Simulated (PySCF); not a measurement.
The aim was a calculation of C$_{2}$H$_{6}$N (SMILES [CH2-]NC), charge -1, singlet, geometry from GFN2-xTB (in this run its highest filled SCF level lies above zero, so its values depend strongly on the basis, on diffuse functions most of all) with B3LYP/def2-SV(P) in PySCF.

The PySCF input:
```python
from pyscf import gto, scf, dft

mol = gto.M(
    atom='''
C     0.06838840   -0.34344719    1.28001260
N    -0.02031578    0.57728452    0.03028326
C    -0.01464409   -0.23244926   -1.15661628
H     0.07446949    0.42980237    2.12358233
H    -1.00128293   -0.74920637    1.34561699
H     0.85112316    1.11606852    0.04720825
H     0.82050456   -0.96673735   -1.22449252
H     0.01871469    0.39617056   -2.06419785
H    -0.94378425   -0.81171072   -1.18007793
''',
    basis='def2-sv(p)',
    charge=-1,
    verbose=4,
)

mf = dft.RKS(mol)
mf.xc = 'b3lyp'
mf.kernel
print('E =', mf.e_tot)
```

The log (banner, timings and long lists left out):

```
PySCF version 2.14.0

[INPUT] verbose = 4
[INPUT] num. atoms = 9
[INPUT] num. electrons = 26
[INPUT] charge = -1
[INPUT] spin (= nelec alpha-beta = 2S) = 0
[INPUT] symmetry False subgroup None
[INPUT] Mole.unit = angstrom
[INPUT] Symbol           X                Y                Z      unit          X                Y                Z       unit  Magmom
[INPUT]  1 C      0.068388400000  -0.343447190000   1.280012600000 AA    0.129235346097  -0.649021127351   2.418873249992 Bohr   0.0
[INPUT]  2 N     -0.020315780000   0.577284520000   0.030283260000 AA   -0.038391260207   1.090909638751   0.057227067559 Bohr   0.0
[INPUT]  3 C     -0.014644090000  -0.232449260000  -1.156616280000 AA   -0.027673319443  -0.439265439258  -2.185688000413 Bohr   0.0
[INPUT]  4 H      0.074469490000   0.429802370000   2.123582330000 AA    0.140726940736   0.812208766989   4.012989006666 Bohr   0.0
[INPUT]  5 H     -1.001282930000  -0.749206370000   1.345616990000 AA   -1.892150510902  -1.415794850080   2.542847579662 Bohr   0.0
[INPUT]  6 H      0.851123160000   1.116068520000   0.047208250000 AA    1.608389670674   2.109063839049   0.089210663320 Bohr   0.0
[INPUT]  7 H      0.820504560000  -0.966737350000  -1.224492520000 AA    1.550528902357  -1.826868825888  -2.313955504379 Bohr   0.0
[INPUT]  8 H      0.018714690000   0.396170560000  -2.064197850000 AA    0.035365638606   0.748653857016  -3.900768603416 Bohr   0.0
[INPUT]  9 H     -0.943784250000  -0.811710720000  -1.180077930000 AA   -1.783493753178  -1.533910953174  -2.230024093344 Bohr   0.0

nuclear repulsion = 75.8101551652284
number of shells = 30
number of NR pGTOs = 96
number of NR cGTOs = 54
basis = def2-sv(p)
ecp = {}
E = 0
```

Problem. Why isn't this the intended calculation, and what should change?

Solution. mf.kernel was named but not called. No SCF is run; the script ends without an error and prints an energy of 0. Mend: mf.kernel().
```diff
 mf.xc = 'b3lyp'
-mf.kernel
-print('E =', mf.e_tot)
+mf.kernel()
```
The mended run converges to -134.34325 Eh.
